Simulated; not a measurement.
`[CH3][Ga]([F])[SiH3]` + `N[SiH3]` → `N[SiH2][Ga]([F])[SiH3]` + CH₄  (formal exchange of groups at a Ga–C bond)

Computed with an electronic-structure code on PBE0-D4/def2-TZVP structures; ΔE is electronic, products minus reactants. CCSD(T)/CBS adds triple-zeta CCSD(T) − MP2 to the extrapolated MP2 energy (def2 sets, frozen cores). This one scheme is used for every species. DFT in def2-TZVPP. B3LYP here is the variant with VWN-RPA as its local correlation; programs differ in this. For Ga outer-core shells are correlated without core-valence functions, which leaves a few kJ/mol of doubt a bond. Scalar relativity is left out up to krypton. One conformer a species, not always the lowest.

Question: Is it downhill or uphill in electronic energy at CCSD(T)/CBS, and by how much? (Estimate.)

Answer: the program gave: Downhill: ΔE = -0.16 eV.

Question: What do these levels give: PBE-D4, r2SCAN-D4, PBE0-D4, B2PLYP, r2SCAN, B3LYP, SCS-MP2/def2-TZVPP, CCSD/def2-TZVPP, CCSD(T)/def2-TZVPP, HF/def2-QZVPP, MP2/def2-QZVPP, CCSD/CBS(def2)? (Estimate.)

Answer: Computed: PBE-D4 -0.35, r2SCAN-D4 -0.25, PBE0-D4 -0.29, B2PLYP -0.18, r2SCAN -0.25, B3LYP -0.23, SCS-MP2/def2-TZVPP -0.09, CCSD/def2-TZVPP -0.14, CCSD(T)/def2-TZVPP -0.15, HF/def2-QZVPP -0.10, MP2/def2-QZVPP -0.10, CCSD/CBS(def2) -0.15 eV.

Largest T1 diagnostic among the species: 0.014.

From PBE to PBE0 (25 % exact exchange), in def2-TZVPP and without D4, ΔE moves by +0.06 eV. The D4 term adds −0.04 eV with B3LYP and −0.02 eV with PBE0; it sums over pairs of atoms, weighted by their polarisabilities, and B3LYP, whose exchange is more repulsive, gets the larger term.

Wall-clock times of runs on species here (5 to 12 atoms): PBE-D4/def2-TZVPP single point (4 runs), 0.3 to 7.5 s each on 2 to 4 threads, plus one NVIDIA H100 GPU for one of the runs; CCSD(T)/def2-QZVPP single point (2 runs), 4.8 to 49 s each on 2 to 4 threads. They ran on AMD EPYC 7R13 or Arm Neoverse V2 (where recorded). Some hosts and some GPUs were shared with other jobs. The program was a development build.
